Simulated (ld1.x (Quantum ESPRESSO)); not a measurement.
## LDA (PZ) ultrasoft dataset for aluminium, scalar-relativistic all-electron reference.

```
Element                 : aluminium
Generator               : ld1.x (Quantum ESPRESSO) 7.5
Type                    : ultrasoft
Functional              : LDA (PZ)
Relativity              : scalar-relativistic
Frozen core             : [Ne]
Valence charge          : 3
Reference configuration : 3s2 3p1
Partial waves           : 3s (bound): rcut 2.15, rcutus 2.45 bohr; 3s channel at 0.5 Ry: rcut 2.15, rcutus 2.45 bohr; 3p (bound): rcut 1.45, rcutus 1.95 bohr; 3p channel at 2.55 Ry: rcut 1.45, rcutus 1.95 bohr; 3d channel at 0.05 Ry: rcut 2.05, rcutus 2.40 bohr
Local potential         : all-electron potential smoothed inside 1.50 bohr (lloc = -2)
Core correction         : none
Augmentation charge     : PSQ, inside the norm-conserving radii
```

All-electron outer shells of the reference configuration (LDA (PZ), scalar-relativistic, ld1.x):

```csv
shell,level (eV),outermost node (bohr),outermost maximum (bohr)
2s,-107.50,0.17,0.50
2p,-69.71,–,0.43
3s,-7.84,0.80,2.06
3p,-2.79,0.82,2.64
```

Calculated quality:

| Property | Result |
| --- | --- |
| Cutoffs needed | 6 Ry and 6 Ry (the cutoffs (Ry, on a coarse ladder) from which the occupation-weighted sum of valence levels, in a spherical-Bessel basis at the reference potential, stays within 10 and 1 mRy of its value at 400 Ry) |
| Ghost test | no extra level below or beside the all-electron valence levels (s, p, d, f tested) (spherical-Bessel basis up to 400 Ry, 20 bohr box) |
| Configuration tests | test run stopped at test 1 of 9 (negative rho) |
| Lowest eigenvalue of the overlap operator | 0.43 (s channel) |
| Density cutoff estimated by the generator | 146 Ry |

Generation and tests took about 0.8 s on one core of a shared server CPU.
